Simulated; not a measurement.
Reactions of CH₆GeOTe, SMILES `OC[Te][GeH3]`.

Isolated molecules relaxed with PBE0-D4/def2-TZVP; ΔE leaves out vibrations. CBS: MP2 limit from def2 TZ/QZ plus the TZ coupled-cluster correction, frozen cores. This one scheme is used for every species. def2 core potentials past Kr. For Ge, Te outer-core shells are correlated without core-valence functions, which leaves a few kJ/mol of doubt a bond. Scalar relativity is left out up to krypton. One conformer a species, not always the lowest.

```json
{"reaction": "`OC[Te][GeH3]` + `N[SiH2]S` → `N[SiH2][S][GeH3]` + `OC[TeH]`", "CCSD(T)/CBS(def2) (eV)": "0.13"}
{"reaction": "`OC[Te][GeH3]` + `FB[CH2][GeH3]` → `[GeH3][Te][GeH3]` + `OCCBF`", "CCSD(T)/CBS(def2) (eV)": "?"}
{"reaction": "`OC[Te][GeH3]` + H₂ → `C[Te][GeH3]` + H₂O", "CCSD(T)/CBS(def2) (eV)": "-1.21"}
{"reaction": "`OC[Te][GeH3]` → `[GeH3][O]C[TeH]`", "CCSD(T)/CBS(def2) (eV)": "0.49"}
{"reaction": "`OC[Te][GeH3]` + GeH₄ → `[GeH3][Te][GeH3]` + CH₃OH", "CCSD(T)/CBS(def2) (eV)": "?"}
{"reaction": "`OC[Te][GeH3]` → `[CH3][GeH]([OH])[TeH]`", "CCSD(T)/CBS(def2) (eV)": "?"}
{"reaction": "`OC[Te][GeH3]` + `C[SiH2]O` → `C[SiH2][O][GeH3]` + `OC[TeH]`", "CCSD(T)/CBS(def2) (eV)": "0.29"}
{"reaction": "`OC[Te][GeH3]` + H₂ → `[GeH3][TeH]` + CH₃OH", "CCSD(T)/CBS(def2) (eV)": "-0.50"}
{"reaction": "`OC[Te][GeH3]` + H₂ → `OC[TeH]` + GeH₄", "CCSD(T)/CBS(def2) (eV)": "0.47"}
```

(1) Fill in the missing values. (Estimate.)

Largest T1 diagnostic: 0.012, for `FB[CH2][GeH3]`.

Results:

(1) The program gave: `OC[Te][GeH3]` + `FB[CH2][GeH3]` → `[GeH3][Te][GeH3]` + `OCCBF`: -0.70 eV; `OC[Te][GeH3]` + GeH₄ → `[GeH3][Te][GeH3]` + CH₃OH: -1.04 eV; `OC[Te][GeH3]` → `[CH3][GeH]([OH])[TeH]`: -1.67 eV.

Wall times of runs on species here (2 to 12 atoms): PBE0-D4/def2-TZVP relaxation (17 runs), 0.15 s to 3.9 min each; PBE0-D4/def2-TZVP vibrational analysis (13 runs), 0.15 s to 6.4 min each. They ran on 2 to 4 threads of various AMD EPYC, Arm Neoverse and Intel Xeon processors (where recorded). Some hosts were shared, so the times are rough. The program was a development build.
